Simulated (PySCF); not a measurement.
Order these species by their calculated properties.

All species are isolated and taken at one optimised geometry, non-relativistic unless stated; the electronic structure was computed with PySCF and density fitting.

The conformers computed, where there is a choice (atom-mapped SMILES and torsion angles):
- `[CH:1]#[C:2]/[CH:3]=[CH:4]/[O:5][SiH2:6][C@H:7]([SiH3:8])[Cl:9]`: C3–C4–O5–Si6 -176°, C4–O5–Si6–C7 -179°, O5–Si6–C7–Si8 -57°
- `[CH:1]#[C:2][P@@:3](=[O:4])([O-:5])[C:6]([F:7])([F:8])[C:9]([F:10])([F:11])[F:12]`: C2–P3–C6–F7 77°, P3–C6–C9–F10 -42°
- `[CH3:1][SiH2:2][O:3][Si@@H:4]([NH2:5])[SiH2:6][SiH3:7]`: C1–Si2–O3–Si4 52°, Si2–O3–Si4–N5 -36°, O3–Si4–Si6–Si7 -2°, H–N5–Si4–O3 -44°, H–N5–Si4–O3 177°
- `[CH3:1][C:2](=[O:3])[C:4]1[CH:5]=[CH:6][NH:7][CH2:8]1`: C1–C2–C4–C5 0°
- `[SiH3:1][CH2:2][O:3][Si:4]1([Cl:5])[CH:6]=[CH:7][CH:8]=[CH:9]1`: Si1–C2–O3–Si4 180°, C2–O3–Si4–Cl5 180°
- `[NH2:1][Si:2]1([NH2:3])[CH2:4][CH2:5][C@@H:6]1[C:7](=[O:8])[O-:9]`: C5–C6–C7–O8 -153°, H–N1–Si2–N3 91°, H–N1–Si2–N3 -33°, H–N3–Si2–N1 174°, H–N3–Si2–N1 -68°
- `[OH:1][Si@H:2]1[CH:3]=[CH:4][Si@H:5]([CH2:6][Cl:7])[CH:8]=[CH:9]1`: C4–Si5–C6–Cl7 -175°, H–O1–Si2–C3 -60°

Problem. Rank by smallest rotational constant, highest first (GFN2-xTB).
A. `CC(=O)[C]1C=CNC1` [radical]
B. `[SiH3]CO[Si]1(Cl)C=CC=C1`
C. `N[Si]1(N)CC[C@@H]1C(=O)[O-]`
D. `[C@H]([SiH2]O/C=C/C#C)(Cl)[SiH3]`
E. `C#C[P@@](=O)([O-])C(F)(F)C(F)(F)F`
F. `[SiH2](Cl)Cl`
G. `C[SiH2]O[Si@@H](N)[SiH2][SiH3]`

Solution. F (2.290 GHz), A (1.169 GHz), C (0.943 GHz), E (0.627 GHz), G (0.552 GHz), B (0.498 GHz), D (0.313 GHz).

Problem. By how much do the two ends of that ranking differ?

Solution. By 1.977 GHz, between `Cl[SiH2]Cl` and `C#C/C=C/O[SiH2][C@H]([SiH3])Cl`.

Problem. Rank by dipole moment, lowest first (PBE0/pcSseg-1 at GFN2-xTB geometries).
A. `C[SiH2]O[Si@@H](N)[SiH2][SiH3]`
B. `Cl[SiH2]Cl`
C. `[SiH3]CO[Si]1(Cl)C=CC=C1`
D. `C(/C#C)=C\O[SiH2][C@H]([SiH3])Cl`

Solution. D (0.51 D), B (1.43 D), A (2.08 D), C (2.83 D).

Problem. Give the two extremes of that set in atomic units.

Solution. `C#C/C=C/O[SiH2][C@H]([SiH3])Cl`: 0.20 au; `[SiH3]CO[Si]1(Cl)C=CC=C1`: 1.11 au.

Problem. Rank by HOMO energy, highest first (PBE0/pcSseg-1 at GFN2-xTB geometries).
A. `O([Si]1(Cl)C=CC=C1)C[SiH3]`
B. `Cl[SiH2]Cl`
C. `C#C/C=C/O[SiH2][C@H]([SiH3])Cl`
D. `O[Si@H]1C=C[Si@H](CCl)C=C1`

Solution. C (-6.69 eV), A (-6.96 eV), D (-7.75 eV), B (-9.20 eV).

Problem. Rank by HOMO–LUMO gap, highest first (PBE0/pcSseg-1 at GFN2-xTB geometries).
A. `[SiH3]CO[Si]1(Cl)C=CC=C1`
B. `O[Si@H]1C=C[Si@H](CCl)C=C1`
C. `Cl[SiH2]Cl`
D. `C#C/C=C/O[SiH2][C@H]([SiH3])Cl`

Solution. C (9.38 eV), B (6.29 eV), D (5.98 eV), A (4.90 eV).

Problem. Give the two extremes of that set in kcal/mol.

Solution. `[SiH3]CO[Si]1(Cl)C=CC=C1`: 113 kcal/mol; `Cl[SiH2]Cl`: 216 kcal/mol.

Timing: 8 timed runs behind this (inputs of 5 to 20 atoms) took 2.8 s to 2.6 min of wall time each (median 1.9 min), on one thread of various AMD EPYC, Arm Neoverse and Intel Xeon processors (where recorded). Some hosts were shared with other jobs.
